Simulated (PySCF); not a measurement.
**Dipole polarisabilities along group 16, charge +2**

Calculated with PySCF 2.14 for the ground configurations, without spin-orbit coupling: coupled response for Hartree-Fock and DFT. Mean α in bohr³, C₆ of like pairs in atomic units.

| species | α UHF | α PBE | α PBE0 | C₆ UHF | C₆ PBE | C₆ PBE0 |
| --- | --- | --- | --- | --- | --- | --- |
| O²⁺ [He] 2s2 2p2 (aug-cc-pCVTZ-DK with one added diffuse shell each of s, p, d, f type, spin-free X2C) | 1.793 | 1.742 | 1.740 | 2.348 | 2.336 | 2.319 |
| S²⁺ [Ne] 3s2 3p2 (aug-cc-pCVTZ-DK with one added diffuse shell each of s, p, d, f type, spin-free X2C) | 7.448 | 7.277 | 7.283 | 27.15 | 26.37 | 26.39 |
| Te²⁺ [Kr] 4d10 5s2 5p2 (aug-cc-pwCVTZ-DK3 with one added diffuse shell each of s, p, d, f type, spin-free X2C) | 15.51 | 14.92 | 14.96 | 105.5 | 100.5 | 100.9 |
| Po²⁺ [Xe] 4f14 5d10 6s2 6p2 (aug-cc-pwCVTZ-DK3 with one added diffuse shell each of s, d, f type, spin-free X2C) | 16.69 | n/a | n/a | 133.2 | n/a | n/a |
